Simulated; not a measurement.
`F[Si](F)(Cl)Cl` + `F[CH2][GaH][SH]` → `F[Si](S)(Cl)Cl` + `F[CH2][GaH][F]`  (redistribution)

Program: an electronic-structure code. Geometries: PBE0-D4/def2-TZVP. ΔE: electronic, gas phase. CCSD(T)/CBS adds triple-zeta CCSD(T) − MP2 to the extrapolated MP2 energy (def2 sets, frozen cores). This one scheme is used for every species. DFT in def2-TZVPP. For Ga outer-core shells are correlated without core-valence functions, which leaves a few kJ/mol of doubt a bond. Scalar relativity is left out up to krypton. One conformer a species, not always the lowest.

```
             level  ΔE (kJ/mol)  difference from CCSD(T)/CBS
         r2SCAN-D4         92.2                         -3.6
           PBE0-D4         87.3                         -8.5
           ωB97M-V         89.4                         -6.4
            B2PLYP         91.0                         -4.8
               PBE         82.0                        -13.8
SCS-MP2/def2-TZVPP         91.5                         -4.3
CCSD(T)/def2-TZVPP         95.4                         -0.4
     HF/def2-QZVPP        100.6                          4.8
    MP2/def2-QZVPP         92.7                         -3.1
     MP2/CBS(def2)         92.9                         -2.9
       CCSD(T)/CBS         95.8                            0
```

Largest T1 diagnostic among the species: 0.013.

From PBE to PBE0 (25 % exact exchange), in def2-TZVPP and without D4, ΔE moves by +6.5 kJ/mol. In def2-TZVPP, CCSD(T) changes the Hartree–Fock value by −5.2 kJ/mol (the triples alone add −1.4 kJ/mol) and MP2 changes it by −8.1 kJ/mol.

CCSD(T)/CBS has its own doubt, a few kJ/mol and more with outer-core shells, so smaller differences from it don't rank the levels.

Wall-clock times of runs on species here (5 to 8 atoms): PBE0-D4/def2-TZVPP single point (4 runs), 0.95 to 5.5 s each on 2 to 4 threads; PBE0-D4/def2-TZVP vibrational analysis (2 runs), 19 s to 1.8 min each on 2 threads, plus one NVIDIA H100 GPU for one of the runs. They ran on various AMD EPYC and Arm Neoverse processors (where recorded). Some hosts and some GPUs were shared with other jobs. The program was a development build.
